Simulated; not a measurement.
Kinetic energies: the exact non-interacting value of the Kohn-Sham orbitals and orbital-free approximations, in hartree. Species: Lr+ [Rn] 5f14 7s2; Ca2+ [Ar]. Calculated with a radial shooting solver on a logarithmic mesh with Libxc functionals: non-relativistic Kohn-Sham, PBE, spin-polarised, spherical densities, point nucleus. Every spin shell is full or empty, so the densities are truly spherical. Functionals are evaluated on that one density, not self-consistently.

functional          Lr+     Ca2+
exact           33556.7  676.033
Thomas-Fermi      32133   629.16
TF + vW           43040   1012.7
LC94              33571   676.70
APBEK             33576   677.48
revAPBEK          33616   679.60
Perdew 92         33347   671.87
Thakkar           33276   674.73
LKT               38416   865.41
DePristo-Kress    33492   676.29
Ernzerhof         33406   675.42

Timing: of two timed runs behind this, the shorter needed 0.11 s of wall time and the longer 0.29 s, on one thread (processor not recorded).
